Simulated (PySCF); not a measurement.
# Levels of Cf⁹³⁺ from EOM-EA-GCCSD

Reference: closed-shell Cf⁹⁴⁺, [He] 2s2; one electron is added. Calculated with PySCF 2.14, two-component X2C-1e with screened spin-orbit coupling, an even-tempered Gaussian basis (16 s from 25 bohr⁻², ratio 2.6; 14 p from 33 bohr⁻², ratio 2.6; 7 d from 33 bohr⁻², ratio 2.8; 4 f from 620 bohr⁻², ratio 2.8); frozen nothing; the 26 highest virtual spinors dropped; of the others 56 kept and the rest restored at second order. No Breit or QED terms. Binding energies in eV.

```json
{"level": "2p1/2", "Koopmans": "37161.2", "second order": "37159.5", "EOM-CCSD": "37154.6"}
{"level": "2p3/2", "Koopmans": "31533.9", "second order": "31535.4", "EOM-CCSD": "31535.4"}
```

For comparison, the ionisation energy of Cf⁹³⁺ is 37100 ± 400 eV (theoretical estimate listed by NIST; NIST Atomic Spectra Database, ionization energies).

Only part of the computed levels is shown.
